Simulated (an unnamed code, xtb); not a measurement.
## C3H6FGaO: which of two structures lies lower

We compare X, a singlet given by its coordinates, with Y, a singlet given by its coordinates. Both are isolated molecules in the gas phase, relaxed with B3LYP/def2-SVP.

X (Å):

```yaml
atoms:
  - { symbol: C, position_ang: [-0.7060, -0.1008, 2.0184] }
  - { symbol: C, position_ang: [-0.2063, -0.2810, 0.6538] }
  - { symbol: C, position_ang: [2.4071, -1.2682, 2.4561] }
  - { symbol: F, position_ang: [2.2162, 0.0954, 2.7099] }
  - { symbol: Ga, position_ang: [0.8392, -1.9083, 1.3813] }
  - { symbol: O, position_ang: [-0.7160, -1.0989, 2.7575] }
  - { symbol: H, position_ang: [-1.0233, 0.8795, 2.4366] }
  - { symbol: H, position_ang: [0.1913, 0.6172, 0.1649] }
  - { symbol: H, position_ang: [-0.9944, -0.7362, 0.0295] }
  - { symbol: H, position_ang: [0.5333, -3.3750, 0.9127] }
  - { symbol: H, position_ang: [3.3639, -1.3917, 1.9174] }
  - { symbol: H, position_ang: [2.5007, -1.7925, 3.4231] }
```

Close contacts (Å): C1–C2 1.46, C1–Ga5 2.46, C1–O6 1.24, C2–Ga5 2.07, C3–F4 1.40, C3–Ga5 2.01, Ga5–O6 2.23, C1–H7 1.11, C2–H8 1.10, C2–H9 1.10, C3–H11 1.10, C3–H12 1.10, Ga5–H10 1.57.

Y (Å):

```tsv
atom	x (Å)	y (Å)	z (Å)
C	2.8924	0.0189	-0.4460
C	-0.7681	-0.6828	-1.0954
C	-0.7373	0.6108	-0.7476
F	-1.4905	-1.0978	-2.1532
Ga	1.6803	0.9637	0.7839
O	-0.0736	1.1191	0.3070
H	3.8080	0.6101	-0.6048
H	3.1914	-0.9488	-0.0111
H	2.4032	-0.1669	-1.4131
H	1.9026	1.6642	2.1609
H	-0.2533	-1.4929	-0.5697
H	-1.3286	1.3302	-1.3314
```

Close contacts (Å): C1–Ga5 1.97, C2–C3 1.34, C2–F4 1.35, C3–O6 1.35, Ga5–O6 1.82, C1–H7 1.10, C1–H8 1.10, C1–H9 1.10, C2–H11 1.09, C3–H12 1.10, Ga5–H10 1.56.

Question: Which of the two would you expect CCSD(T)/def2-SVP + ΔMP2/def2-TZVPP electronic energies to favour?

Answer: Structure Y; the calculation gives E(Y) − E(X) = −7.3 kcal/mol.

How the difference moves with the method:

| level | geometry | E(Y) − E(X) (kcal/mol) | departure from the last row (kcal/mol) | job, with rough time for the two |
| --- | --- | --- | --- | --- |
| B3LYP/def2-SVP | B3LYP/def2-SVP | −9.9 | −2.6 | optimisation, 6.6 min |
| HF/def2-SVP | B3LYP/def2-SVP | −10.2 | −2.9 | part of the CCSD(T) run |
| MP2/def2-SVP | B3LYP/def2-SVP | −7.9 | −0.6 | part of the CCSD(T) run |
| CCSD(T)/def2-SVP | B3LYP/def2-SVP | −8.1 | −0.8 | single point |
| CCSD(T)/def2-SVP + ΔMP2/def2-TZVPP | B3LYP/def2-SVP | −7.3 |  | single point, 3.5 min |

The levels shown agree on the order. The largest departure from CCSD(T)/def2-SVP + ΔMP2/def2-TZVPP is that of HF/def2-SVP, 2.9 kcal/mol. Levels run at GFN2-xTB geometries aren't shown. The last row adds to CCSD(T) the change of the MP2 difference between the two basis sets, here +0.8 kcal/mol.

With thermal terms from frequencies at re-optimised GFN2-xTB minima (ideal gas, soft modes damped towards free rotors, one conformer each, 298.15 K, 1 atm): the zero-point term adds −0.4 kcal/mol; ΔH is −7.6 and ΔG −7.9 kcal/mol.

The correlated steps freeze 14 core orbitals; the filled d shell of Ga is correlated, in a basis made for valence electrons. Programs: unnamed code, xtb 6.7.1; the last row on 2 threads of AMD EPYC (Zen 3) on a shared host.

Wall times with 12 atoms in the input: unnamed code (9 runs), 0.94 s to 5 min each. They ran on 2 threads of AMD EPYC (Zen 3). The machines were shared, and the unnamed code was a development build.
